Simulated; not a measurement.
Ionisation ladder of thorium, from Th44+ to Th65+. Each ion is in the ground configuration listed by NIST, and IE = E(next ion) - E(this ion). Calculated with a radial shooting solver on a logarithmic mesh with Libxc functionals: scalar-relativistic Kohn-Sham, exchange-only LDA, spin-polarised, spherical densities, point nucleus; open shells are filled with parallel spins first (spin-orbit coupling, left out, can overturn this in heavy ions).

species      configuration  E (hartree)  IE, Delta-SCF (eV)  -e(HOMO) (eV)     HOMO  <r> HOMO (bohr)  IE, NIST (eV)       kind  error (eV)
Th44+            [Kr] 4d10  -25205.2717              2407.8         2375.7       4d            0.329           2390     theory       +17.8
Th45+             [Kr] 4d9  -25116.7867              2475.9         2443.6  4d down            0.327           2455     theory       +20.9
Th46+             [Kr] 4d8  -25025.7997              2544.4         2511.9  4d down            0.325           2524     theory       +20.4
Th47+             [Kr] 4d7  -24932.2963              2613.2         2580.5  4d down            0.323           2598     theory       +15.2
Th48+             [Kr] 4d6  -24836.2642              2682.2         2649.5  4d down            0.321           2669     theory       +13.2
Th49+             [Kr] 4d5  -24737.6942              2769.5         2735.8    4d up            0.319           2737     theory       +32.5
Th50+             [Kr] 4d4  -24635.9187              2840.8         2806.9    4d up            0.318           2864     theory       -23.2
Th51+             [Kr] 4d3  -24531.5223              2912.5         2878.4    4d up            0.316           2935     theory       -22.5
Th52+             [Kr] 4d2  -24424.4910              2984.5         2950.3    4d up            0.314           3013     theory       -28.5
Th53+             [Kr] 4d1  -24314.8124              3056.8         3022.5    4d up            0.312           3086     theory       -29.2
Th54+                 [Kr]  -24202.4775              3448.4         3415.4       4p            0.314           3375     theory       +73.4
Th55+    [Ar] 3d10 4s2 4p5  -24075.7496              3519.5         3486.6  4p down            0.313           3445     theory       +74.5
Th56+    [Ar] 3d10 4s2 4p4  -23946.4106              3589.6         3557.3  4p down            0.311           3522     theory       +67.6
Th57+    [Ar] 3d10 4s2 4p3  -23814.4961              3679.5         3645.6    4p up            0.310           3593     theory       +86.5
Th58+    [Ar] 3d10 4s2 4p2  -23679.2759              3752.1         3718.3    4p up            0.309           3943     theory      -190.9
Th59+    [Ar] 3d10 4s2 4p1  -23541.3905              3823.6         3790.5    4p up            0.307           4025     theory      -201.4
Th60+        [Ar] 3d10 4s2  -23400.8753              4250.2         4217.4       4s            0.295           4230     theory       +20.2
Th61+        [Ar] 3d10 4s1  -23244.6823              4332.6         4299.5    4s up            0.294           4313  semi-emp.       +19.6
Th62+            [Ar] 3d10  -23085.4606              7040.9         6963.5       3d            0.137           6972     theory       +68.9
Th63+             [Ar] 3d9  -22826.7117              7205.4         7127.5  3d down            0.137           7130     theory       +75.4
Th64+             [Ar] 3d8  -22561.9198              7370.7         7292.4  3d down            0.136           7299     theory       +71.7
Th65+             [Ar] 3d7  -22291.0516              7536.8         7458.2  3d down            0.135           7480     theory       +56.8

Reference values: NIST Atomic Spectra Database (exp. = measured, semi-emp. = semi-empirical, theory = theoretical value adopted there). The ionisation energy per charge of the ion left behind rises most, in proportion, at Th62+ ([Ar] 3d10), from 69.881 to 111.76 eV. Open shells are spherical and high-spin; term and fine-structure splittings are not resolved. Spin-orbit splitting is averaged out at the scalar-relativistic level.

Cost: 23 timed runs behind this needed 0.14 to 0.23 s of wall time each (median 0.19 s), on one thread (processor not recorded).
